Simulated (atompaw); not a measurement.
**u(r) = r·R(r): atom against pseudo-atom (actinium (Ac))**

Columns: radius, all-electron u(r) and pseudo u(r) of the 7s shell (level -4.34 eV) of actinium in the configuration [Xe] 4f14 5d10 5f0 6s2 6p6 6d1 7s1.5 7p0.5; PBE, scalar-relativistic, PAW (atompaw) scheme, atompaw 4.2.0.5.

```
r (bohr)  all-electron   pseudo
   0.115        0.0869  -0.1604
   0.231       -0.1059  -0.3149
   0.346       -0.0473  -0.4539
   0.462        0.1189  -0.5737
   0.577        0.1758  -0.6675
   0.692        0.1185  -0.7330
   0.808        0.0044  -0.7687
   0.923       -0.1124  -0.7739
   1.038       -0.2035  -0.7504
   1.154       -0.2582  -0.7006
   1.269       -0.2759  -0.6293
   1.385       -0.2623  -0.5401
   1.500       -0.2247  -0.4395
   1.615       -0.1701  -0.3323
   1.731       -0.1041  -0.2221
   1.846       -0.0331  -0.1154
   1.962        0.0400  -0.0136
   2.077        0.1112   0.0790
   2.192        0.1787   0.1617
   2.308        0.2419   0.2348
   2.423        0.2987   0.2969
   2.538        0.3493   0.3498
   2.654        0.3940   0.3949
   2.769        0.4322   0.4327
   2.885        0.4647   0.4648
   3.000        0.4914   0.4914
```

(1) How many radial nodes do the two functions have?

(2) Is the pseudo-wave norm-conserving?

Answers

(1) The all-electron 7s function has n − l − 1 = 6 (the table is too coarse to show those close to the nucleus); the pseudo-wave has 1, since 1 lower shell of the same l stays in the valence.

(2) No, it belongs to a PAW set: the norm inside the radius is not constrained, and the difference is carried by the augmentation charge.

Timing: the atompaw run behind this took 46 s of wall time on one thread (processor not recorded).
